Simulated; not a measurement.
Pu+, configuration [Rn] 5f6.25 7s0.75 (fractional occupations, a model configuration).

Calculated with a radial shooting solver on a logarithmic mesh with Libxc functionals: scalar-relativistic Kohn-Sham, PBE, spin-polarised, spherical densities, finite nucleus; open shells are filled with parallel spins first (spin-orbit coupling, left out, can overturn this in heavy ions); Fermi nuclear charge, rms radius 5.8948 fm.

Energy parts (hartree):
| part | energy |
|---|---|
| total | -29549.1084 |
| kinetic | 35017.4264 |
| electron-nucleus | -75034.4729 |
| Hartree | 10958.6911 |
| exchange-correlation | -490.7530 |

Orbitals (lengths in bohr, moments of r in powers of bohr):
| orbital | occ. | eigenvalue (hartree) | <1/r> |
|---|---|---|---|
| 1s up | 1 | -4489.984 | 127.4 |
| 1s down | 1 | -4489.984 | 127.4 |
| 2s up | 1 | -846.6462 | 30.06 |
| 2s down | 1 | -846.6457 | 30.06 |
| 2p up | 3 | -698.5873 | 24.83 |
| 2p down | 3 | -698.5868 | 24.83 |
| 3s up | 1 | -215.3441 | 11.06 |
| 3s down | 1 | -215.3229 | 11.06 |
| 3p up | 3 | -174.4343 | 9.597 |
| 3p down | 3 | -174.4121 | 9.598 |
| 3d up | 5 | -139.9743 | 8.882 |
| 3d down | 5 | -139.9570 | 8.882 |
| 4s up | 1 | -55.63003 | 4.836 |
| 4s down | 1 | -55.61621 | 4.835 |
| 4p up | 3 | -42.26844 | 4.234 |
| 4p down | 3 | -42.25702 | 4.233 |
| 4d up | 5 | -29.18336 | 3.824 |
| 4d down | 5 | -29.17080 | 3.824 |
| 4f up | 7 | -15.46549 | 3.483 |
| 4f down | 7 | -15.44521 | 3.483 |
| 5s up | 1 | -12.55517 | 2.193 |
| 5s down | 1 | -12.48619 | 2.200 |
| 5p up | 3 | -8.39129 | 1.885 |
| 5p down | 3 | -8.29907 | 1.893 |
| 5d up | 5 | -4.10391 | 1.567 |
| 5d down | 5 | -3.98784 | 1.575 |
| 5f up | 6.25 | -0.29813 | 0.9641 |
| 5f down | 0 | -0.17893 | 0.9307 |
| 6s up | 1 | -2.02649 | 0.9302 |
| 6s down | 1 | -1.90209 | 0.9212 |
| 6p up | 3 | -1.05167 | 0.7274 |
| 6p down | 3 | -0.95265 | 0.7135 |
| 7s up | 0.75 | -0.33015 | 0.3311 |

The highest occupied level is 5f up at -8.112 eV. Spin moment in Bohr magnetons: 7. The spin density at the nucleus is 126.0 e/bohr^3 (1s 0.5, 2s -1.7, 3s -14.6, 4s 14.2, 5s -61.3, 6s 41.9, 7s 147.0).

Run on one thread of a shared host, so times are rough (Arm Neoverse V2): 0.32 s of CPU time, 0.32 s wall, 15 iterations on 2398 mesh points.
